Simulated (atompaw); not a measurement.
# radium PAW (atompaw): all-electron and pseudo phase curves

- Element: radium
- Generator: atompaw 4.2.0.5
- Type: PAW
- Functional: PBE
- Relativity: scalar-relativistic
- Frozen core: [Rn]
- Valence charge: 2
- Reference configuration: 6d0 7s1.5 7p0.5
- Partial waves: 7s (bound): rc 3.00 bohr; 7s channel at 0.45 Ry: rc 3.00 bohr; 7p (bound): rc 3.00 bohr; 7p channel at 1.25 Ry: rc 3.00 bohr; 6d (bound, empty): rc 3.00 bohr; 6d channel at 3.55 Ry: rc 3.00 bohr
- Local potential: bessel scheme, radius 2.10 bohr
- Core correction: smooth core density matched at 2.10 bohr
- Augmentation charge: besselshape compensation charge, radius 2.45 bohr; PAW radius 3.00 bohr; waves and projectors: custom rrkj vanderbiltortho

The phase is arctan(r·u′/u) with u = r·R(r), unwrapped; energies in Ry, scanned from -2 to 5 Ry. A pole is an energy at which the radial function vanishes at the test radius. The pseudo phase is shifted by a multiple of π to meet the all-electron one at the reference energy, and phase errors are pseudo minus all-electron; the curves can meet again beyond the range given. Levels narrower than the energy grid can be missing from the lists of poles.

Q: For each channel, where are the poles, and over which energies does the pseudopotential scatter like the atom?

A:

| channel | radius (bohr) | reference energy (Ry) | poles, all-electron | poles, pseudo | unbroken range about the reference energy with phases within 0.05 rad | phase error 1 Ry above the reference energy (rad) |
| --- | --- | --- | --- | --- | --- | --- |
| s | 3.02 | -0.27 | 3.35 | 2.47 | below 2.2 | -0.002 |
| p | 3.02 | -0.10 | -0.82 | -0.82, 4.31 | -1.3 to 4.2 | -0.000 |
| d | 3.02 | -0.13 | 1.38 | 1.37 | the whole range | -0.002 |

Note: ghost states, extra bound levels that the all-electron valence spectrum of the same l lacks: s at -49.8 eV, p at -17.5 eV. A true bound ghost makes a file unfit for plane-wave use.

Phases in the p channel:

```
E (Ry)  all-electron  pseudo
 -2.00         1.106   1.083
 -1.76         0.869   0.812
 -1.52        -0.044  -0.204
 -1.28        -1.164  -1.199
 -1.04        -1.460  -1.468
 -0.80        -1.577  -1.579
 -0.56        -1.645  -1.645
 -0.32        -1.694  -1.694
 -0.08        -1.735  -1.735
  0.16        -1.776  -1.777
  0.40        -1.821  -1.822
  0.64        -1.875  -1.876
  0.88        -1.946  -1.947
  1.12        -2.050  -2.050
  1.36        -2.216  -2.216
  1.60        -2.518  -2.519
  1.84        -3.057  -3.067
  2.08        -3.677  -3.697
  2.32        -4.069  -4.090
  2.56        -4.279  -4.300
  2.80        -4.400  -4.422
  3.04        -4.479  -4.502
  3.28        -4.533  -4.559
  3.52        -4.574  -4.604
  3.76        -4.605  -4.640
  4.00        -4.631  -4.673
  4.24        -4.652  -4.704
  4.48        -4.671  -4.735
  4.72        -4.687  -4.771
  4.96        -4.702  -4.816
```

Run time: the atompaw run behind this needed 16 s of wall time on one thread (processor not recorded).
